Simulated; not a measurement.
Reactions of CH₈AlBSi (`CB[SiH2][AlH2]`).

Isolated molecules relaxed with PBE0-D4/def2-TZVP; ΔE leaves out vibrations. CCSD(T)/CBS adds triple-zeta CCSD(T) − MP2 to the extrapolated MP2 energy (def2 sets, frozen cores). This one scheme is used for every species, atoms too. DFT in def2-TZVPP. Open shells (•) are unrestricted, without spin–orbit coupling. Spin–orbit coupling would lower the free atoms: a little for Al, B, C, Si. One conformer a species, not always the lowest.

```
                                                                 reaction  CCSD(T)/CBS(def2) (eV)
                       `CB[SiH2][AlH2]` + CH₃OH → `CO[SiH2][AlH2]` + `BC`                       ?
                              `CB[SiH2][AlH2]` → `C[BH][AlH2]` + `[SiH2]`                    2.79
                         `CB[SiH2][AlH2]` + HCl → `CB[SiH2]Cl` + `[AlH3]`                   -0.76
    `CB[SiH2][AlH2]` + `[AlH2][SiH3]` → `CB[SiH2][SiH2][AlH2]` + `[AlH3]`                   -0.04
                            `CB[SiH2][AlH2]` + H₂ → `CB[SiH3]` + `[AlH3]`                    0.02
                            `CB[SiH2][AlH2]` → Al• + B• + C• + 8 H• + Si•                   38.99
       `CB[SiH2][AlH2]` + `C=C(C)Cl` → `C/C(Cl)=[CH]\[AlH2]` + `CB[SiH3]`                       ?
                          `CB[SiH2][AlH2]` + H₂O → `O[SiH2][AlH2]` + `BC`                       ?
`CB[SiH2][AlH2]` + `C[Si](O)(F)Cl` → `C[Si](F)(Cl)[O][AlH2]` + `CB[SiH3]`                   -1.55
```

Task: Fill in the missing values. (An estimate is asked.)

Result: The calculation gave: `CB[SiH2][AlH2]` + CH₃OH → `CO[SiH2][AlH2]` + `BC`: -0.83 eV; `CB[SiH2][AlH2]` + `C=C(C)Cl` → `C/C(Cl)=[CH]\[AlH2]` + `CB[SiH3]`: 0.00 eV; `CB[SiH2][AlH2]` + H₂O → `O[SiH2][AlH2]` + `BC`: -0.75 eV.

Largest T1 diagnostic: 0.018, for Al•.

Wall-clock times of runs on species here (2 to 15 atoms): PBE0-D4/def2-TZVPP single point (19 runs), 0.05 to 6 s each; PBE0-D4/def2-TZVP relaxation (19 runs), 0.15 s to 4.5 min each; CCSD(T)/def2-TZVPP single point (19 runs), 0.1 s to 20 min each; PBE0-D4/def2-TZVP vibrational analysis (17 runs), 0.15 s to 5.3 min each. They ran on 2 to 4 threads of various AMD EPYC and Arm Neoverse processors (where recorded). Some hosts were shared with other jobs. The program was a development build.
